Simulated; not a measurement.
All-electron atom: Ir2+ in [Xe] 4f14 5d7. Calculated with a radial shooting solver on a logarithmic mesh with Libxc functionals: Dirac Kohn-Sham, PBE, spin-unpolarised, spherical densities, finite nucleus; open shells fill j = l - 1/2 first; Fermi nuclear charge, rms radius 5.4032 fm.

Normalised radial functions P(r) = r R(r) (large component), r in bohr:

r,5s1/2,5d3/2,5d5/2
0.0008703,0.0676,0.0000,0.0000
0.001161,0.0836,0.0000,0.0000
0.001548,0.1025,0.0000,0.0000
0.002065,0.1240,0.0001,0.0000
0.002754,0.1475,0.0002,0.0001
0.003673,0.1712,0.0003,0.0002
0.004899,0.1920,0.0007,0.0004
0.006534,0.2045,0.0013,0.0009
0.008715,0.2009,0.0028,0.0019
0.01162,0.1712,0.0056,0.0042
0.0155,0.1053,0.0112,0.0088
0.02068,-0.0016,0.0220,0.0181
0.02758,-0.1387,0.0418,0.0357
0.03678,-0.2678,0.0756,0.0665
0.04906,-0.3186,0.1272,0.1151
0.06491,-0.2190,0.1919,0.1778
0.08658,0.0527,0.2542,0.2416
0.1155,0.3641,0.2687,0.2635
0.154,0.4380,0.1785,0.1868
0.2054,0.0815,-0.0365,-0.0144
0.274,-0.4784,-0.2930,-0.2677
0.3654,-0.6391,-0.4074,-0.3975
0.4874,-0.0725,-0.2325,-0.2512
0.65,0.7850,0.1837,0.1412
0.867,1.2060,0.6198,0.5742
1.156,0.9794,0.8537,0.8265
1.542,0.4932,0.8155,0.8151
2.057,0.1538,0.5956,0.6148
2.744,0.0276,0.3349,0.3586
3.659,0.0025,0.1385,0.1552
4.881,0.0001,0.0380,0.0450

5s1/2: eigenvalue -115.09 eV, 4 radial nodes at r = 0.0206, 0.0826, 0.214, 0.499 bohr, <r> = 0.980 bohr, 90 % of the charge inside 1.40 bohr. 5d3/2: eigenvalue -25.036 eV, 2 radial nodes at r = 0.197, 0.579 bohr, <r> = 1.60 bohr, 90 % of the charge inside 2.46 bohr. 5d5/2: eigenvalue -23.726 eV, 2 radial nodes at r = 0.202, 0.593 bohr, <r> = 1.65 bohr, 90 % of the charge inside 2.55 bohr.

Cost: the calculation behind this took 0.18 s of wall time on one thread (processor not recorded).
